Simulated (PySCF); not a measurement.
# Two-component Hartree-Fock for Ac⁷²⁺ (actinium, charge +72)

Start: [Ne] 3s2 3p5; 3p1/2 filled at m_j = -1/2, +1/2; 3p3/2 filled at m_j = -1/2, +1/2, +3/2. Calculated with PySCF 2.14 in an uncontracted even-tempered set (17 s from 27 bohr⁻², ratio 2.4; 15 p from 35 bohr⁻², ratio 2.4; 4 d from 120 bohr⁻², ratio 2.6; 4 f from 180 bohr⁻², ratio 2.6): generalised Hartree-Fock with the X2C-1e Hamiltonian and a Gaussian nucleus; one run each with spin-orbit coupling (SO) switched off, then screened by Boettger's factors.

```tsv
spinor shell	electrons	ε, spin-free (eV)	ε, screened SO (eV)	weight of nominal j (screened SO)	rms radius, screened SO (bohr)
1s1/2	2	-113670.2	-113603.1	1.000	0.0161
2s1/2	2	-26037.2	-26014.8	1.000	0.0643
2p1/2	2	-22889.7	-25315.6	1.000	0.0539
3s1/2	2	-10293.9	-10286.5	1.000	0.156
3p1/2	2	-9377.0	-10012.4	1.000	0.147
3p3/2	3	-9377.0	-9136.2	1.000	0.162
```

(1) Where does 2p3/2 lie, and what is the 2p spin-orbit splitting (screened SO)?

```
   quantity     spin-free   screened SO
E (hartree)  -19353.07717  -19425.86446
        M_J           3/2           3/2
       ⟨J²⟩         3.750         3.750
       ⟨L²⟩         2.000         2.108
       ⟨S²⟩         0.750         0.859
```

Each row is a mean over spinors that exchange with the open shell spreads, by up to 35.512 eV (3s1/2).

Breit and QED terms are absent; they matter most for the inner s and p1/2 levels.

Densities and radii are taken from the X2C orbitals without a picture-change correction, which distorts them close to the nucleus.

Without spin-orbit coupling the j labels of p, d and f shells carry no meaning; the spin-free column gives the mean over the occupied spinors of each nl shell.

## Answers

(1) At -21999.1 eV, 3316.4 eV above 2p1/2.
